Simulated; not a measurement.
The gradient vanishes at this geometry of B(OH)3.

```xyz
7

B      0.2039     0.0000    -0.0382
O      1.5415     0.0001     0.3083
H      1.7484    -0.0001     1.2515
O     -0.4130     1.2230    -0.2306
H     -1.3340     1.1722    -0.5303
O     -0.4130    -1.2230    -0.2305
H     -1.3340    -1.1722    -0.5302
```
Charge 0, spin multiplicity 1.

A frequency calculation with PBE-D3(BJ)/def2-TZVP, restricted follows. What does it show?

First-order saddle, 529i cm⁻¹. Modes (cm⁻¹): 529i, 418, 452, 453, 531, 589 (the lowest ones). The lowest imaginary mode moves mainly H3. Stepping along it and relaxing lowers the energy by 7.76 kcal/mol: the bonds are kept, in a shape that is trigonal planar (that point against this one: another conformation, H–O–B–O torsions 0/180° against 1/91/176°), and the point group is then Cs (minimum). The finite-difference Hessian keeps the D3 coordination weights fixed. Another start of this set ends 4.35 kcal/mol lower than the final point (trigonal planar; that end against this one: another conformation or arrangement; C3h).
